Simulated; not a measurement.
Input (PBE0/def2-QZVPP):
A basis named .json is the Basis Set Exchange file of that set.

Input:
```yaml
crystal:
  periodic: [false, false, false]
  atoms:
    - {symbol: Rb, position_ang: [-0.00000000, -0.00000000, -0.95163916]}
    - {symbol: Cl, position_ang: [0.00000000, 0.00000000, 2.07121463]}
basis:
  gaussian:
    orbitals: def2-QZVPP.json
hamiltonian:
  xc: {name: PBE0}
total_charge: -1
magnetization: {spin_polarized: true, initial_magnetization: 1}
```

Output:

```
Functional definition: PBE0
integrals: 0.04 GiB planned
716 factors; their error is unknown
mean field: 0.51 GiB planned
mean field evaluation 1: about -13171.5143 eV, gradient 2.8e1 eV
mean field evaluation 2: about -13172.0834 eV, gradient 3.5e1 eV
mean field evaluation 4: about -13177.6146 eV, gradient 6.2e-1 eV
mean field evaluation 8: about -13177.6262 eV, gradient 4.2e-2 eV
mean field evaluation 16: about -13177.6520 eV, gradient 6.7e-5 eV
mean field evaluation 32: about -13176.9821 eV, gradient 1.1e-5 eV
mean field -13177.65200494 eV, -484.2697790481 hartree, gradient 1.5e-5 eV, S^2 0.750046; 8 other end points of the search recorded, 0 dependent functions left out
reference -13177.65203982 eV, -484.2697803301 hartree; 14, 13 occupied and 119, 120 virtual orbitals, 716 factors
Total energy: -13177.65203982 eV, -484.2697803301 hartree
```
